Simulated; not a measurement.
Results of a calculation; reference values are marked as such.
Cm57+, configuration [Kr] 4d3 (the NIST ground configuration).

Code: a radial shooting solver on a logarithmic mesh with Libxc functionals. Model: scalar-relativistic Kohn-Sham, PBE, spin-unpolarised, spherical densities, point nucleus.

Energy parts (eV):
total: -780560.43
kinetic: 951170.27
electron-nucleus: -1864773.22
Hartree: 143353.70
exchange-correlation: -10311.18

Orbitals (lengths in bohr, moments of r in powers of bohr; <r^-3> diverges for s and p1/2; r(90%) holds 90 % of the orbital's charge):
| orbital | occ. | eigenvalue (eV) | <r^-3> | <1/r> | r(90%) |
|---|---|---|---|---|---|
| 1s | 2 | -132172.2 | - | 133.4 | 0.0238 |
| 2s | 2 | -27697.94 | - | 31.45 | 0.0839 |
| 2p | 6 | -23203.55 | 57190 | 25.53 | 0.0829 |
| 3s | 2 | -9349.590 | - | 11.68 | 0.201 |
| 3p | 6 | -8104.454 | 14560 | 10.04 | 0.211 |
| 3d | 10 | -7133.383 | 1557 | 9.260 | 0.198 |
| 4s | 2 | -4361.150 | - | 5.585 | 0.390 |
| 4p | 6 | -3906.226 | 4954 | 4.969 | 0.414 |
| 4d | 3 | -3520.312 | 524.5 | 4.615 | 0.419 |

The highest occupied level is 4d at -3520.3 eV. Summed over all electrons, <r^2> = 1.430 bohr^2, which gives a Langevin (diamagnetic) susceptibility term of -1.13 x 10^-6 cm^3/mol.

Run time: the run behind this needed 0.13 s (wall time) on one thread (processor not recorded).
